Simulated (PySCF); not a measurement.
Bonding in `CO[SiH2]Oc1ccccc1`

C7H10O2Si.
SMILES with atom numbers: `[CH3:1][O:2][SiH2:3][O:4][c:5]1[cH:6][cH:7][cH:8][cH:9][cH:10]1` (hydrogens: H11, H12, H13 on C1; H14, H15 on Si3; H16 on C6; H17 on C7; H18 on C8; H19 on C9; H20 on C10)

Geometry (PBE0-D3(BJ)/def2-SVP, Å), atoms numbered from 1 in this order:
```xyz
20
C7H10O2Si angstrom
C      3.8403   -1.1739   -0.1444
O      3.4401    0.0545   -0.6935
Si     2.0372    0.8332   -0.3369
O      0.7901   -0.2071   -0.7519
C     -0.5371   -0.0992   -0.5256
C     -1.3330   -1.2299   -0.7373
C     -2.7058   -1.1643   -0.5243
C     -3.3021    0.0236   -0.0977
C     -2.5083    1.1490    0.1107
C     -1.1317    1.0950   -0.1020
H      3.8338   -1.1543    0.9608
H      4.8666   -1.3890   -0.4765
H      3.1865   -1.9971   -0.4787
H      2.0112    2.0656   -1.1631
H      1.9206    1.1323    1.1218
H     -0.8498   -2.1499   -1.0714
H     -3.3181   -2.0535   -0.6935
H     -4.3801    0.0710    0.0689
H     -2.9613    2.0870    0.4410
H     -0.5207    1.9885    0.0546
```

Bond orders from the PBE0/pcSseg-1 density (PySCF). Geometry: PBE0-D3(BJ)/def2-SVP, one conformer, isolated molecule.

Problem. Where do the orders between heavy atoms depart from those drawn in the SMILES?

Solution. The largest departure is 0.137, at Si3–O4 (drawn single, 0.863), counting aromatic bonds as 1.5. Drawn single, order below 0.88: Si3–O4 (0.863). The bonds drawn aromatic range from 1.38 to 1.45.

Problem. Set the Mayer orders of the bonds beside their lengths.

Solution. 
```
   bond  drawn as  length (Å)  Mayer order
  C1–O2    single       1.404        0.883
 O2–Si3    single       1.644        1.028
 Si3–O4    single       1.676        0.863
  O4–C5    single       1.351        0.917
  C5–C6  aromatic       1.399        1.401
  C6–C7  aromatic       1.391        1.446
  C7–C8  aromatic       1.396        1.418
  C8–C9  aromatic       1.393        1.440
 C9–C10  aromatic       1.394        1.443
 C10–C5  aromatic       1.400        1.384
 C1–H11    single       1.105        0.961
 C1–H12    single       1.100        0.970
 C1–H13    single       1.103        0.961
Si3–H14    single       1.484        0.919
Si3–H15    single       1.494        0.899
 C6–H16    single       1.092        0.962
 C7–H17    single       1.093        0.963
 C8–H18    single       1.092        0.966
 C9–H19    single       1.093        0.959
C10–H20    single       1.094        0.941
```

Bonds between the same two heavy elements. C–O: lowest C1–O2 (0.883, 1.404 Å), highest O4–C5 (0.917, 1.351 Å). O–Si: lowest Si3–O4 (0.863, 1.676 Å), highest O2–Si3 (1.028, 1.644 Å). C–C: lowest C10–C5 (1.384, 1.400 Å), highest C6–C7 and C9–C10 (1.446, 1.391 Å). Bonds named together lie within 0.004.

Problem. Sum the orders of all bonds at each heavy atom with more than one neighbour and set the sums beside the valence in the SMILES.

Solution. C1 3.775 (drawn 4), O2 1.911 (drawn 2), Si3 3.709 (drawn 4), O4 1.780 (drawn 2), C5 3.702 (drawn 4), C6 3.809 (drawn 4), C7 3.827 (drawn 4), C8 3.824 (drawn 4), C9 3.842 (drawn 4), C10 3.768 (drawn 4). Orders between atoms that aren't bonded are not in these sums.

The Mayer order sums products of elements of PS (density times overlap matrix) between the two atoms' basis functions, so it depends on the basis set.

Timing: the PBE0/pcSseg-1 NMR shielding run behind this (20 atoms in its input) took 37 s (wall time) on one thread of Intel Xeon 6975P-C, with a peak memory of 1.2 GiB. The host was shared with other jobs, which can slow a run.
